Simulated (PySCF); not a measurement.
Here is a job for PySCF on protonated methyl formate, with the O–H bond (O2–H9) stretched to twice its length. The run is spin-restricted (closed-shell); no broken-symmetry solution was tried.
```python
from pyscf import gto, scf, dft

mol = gto.M(
    atom='''
C    -0.881858    0.008998   -0.074186
O    -0.719743   -1.145473    0.456747
O     0.058028    0.777845   -0.344421
H    -1.875885    0.395557   -0.326715
C     1.436644    0.478120   -0.100263
H     1.824079    1.265800    0.549056
H     1.576979   -0.502734    0.351032
H     1.952118    0.543528   -1.060560
H    -2.304841   -2.222184    0.813803
''',
    basis='def2-svp',
    charge=1,
    spin=0,
    verbose=4,
)

mf = dft.RKS(mol)
mf.xc = 'lda,vwn'
mf.kernel()
```

**Question.** What is the computed nuclear repulsion energy (SVWN5/def2-SVP (PySCF))?

**Answer.** 127.7885 Eh

**Question.** What total energy does SVWN5/def2-SVP give?

**Answer.** -227.2527 Eh

**Question.** Give the HOMO energy at the level SVWN5/def2-SVP.

**Answer.** -13.70 eV

**Question.** Predict the number of basis functions from SVWN5/def2-SVP.

**Answer.** 81

**Question.** Give the HOMO-LUMO gap at the level SVWN5/def2-SVP.

**Answer.** 1.53 eV

**Question.** Give the Mulliken (on the basis functions themselves) charges in atom order at the level SVWN5/def2-SVP.

**Answer.** C1 0.24, O2 -0.17, O3 -0.09, H4 0.16, C5 -0.06, H6 0.16, H7 0.14, H8 0.16, H9 0.47
